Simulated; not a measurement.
All-electron atom: the francium ion Fr20+ in [Kr] 4d10 4f14 5s2 5p5 (the NIST ground configuration).

Calculated with a radial shooting solver on a logarithmic mesh with Libxc functionals: scalar-relativistic Kohn-Sham, PBE, spin-unpolarised, spherical densities, point nucleus.

Energy parts (eV):
part                       energy
total                  -656189.86
kinetic                 756732.63
electron-nucleus      -1618779.37
Hartree                 217033.57
exchange-correlation    -11176.69

Orbitals (lengths in bohr, moments of r in powers of bohr):
orbital  occ.  eigenvalue (eV)      <r>
1s          2        -101880.7  0.01479
2s          2        -19011.34  0.06217
2p          6        -16133.85  0.05718
3s          2        -5024.930   0.1603
3p          6        -4214.070   0.1634
3d         10        -3453.229   0.1482
4s          2        -1545.647   0.3489
4p          6        -1279.167   0.3731
4d         10        -991.5575   0.3876
4f         14        -679.4060   0.3877
5s          2        -628.7263   0.7076
5p          5        -540.2607   0.7728

The highest occupied level is 5p at -540.26 eV. Summed over all electrons, <r^2> = 10.39 bohr^2, which gives a Langevin (diamagnetic) susceptibility term of -8.23 x 10^-6 cm^3/mol. For comparison, the ionisation energy in NIST's Atomic Spectra Database is 560 eV (theoretical). In exact Kohn-Sham theory the highest level is minus the ionisation energy, but local and semilocal functionals leave it too shallow, through self-interaction and a potential that decays too fast; potentials with the right tail come closer.

Beside tabulated values, note that spin-unpolarised runs miss the spin-polarisation part of the exchange energy of open shells, and scalar-relativistic runs lack spin-orbit coupling.

The run behind this needed 0.23 s (wall time) on one thread (processor not recorded).
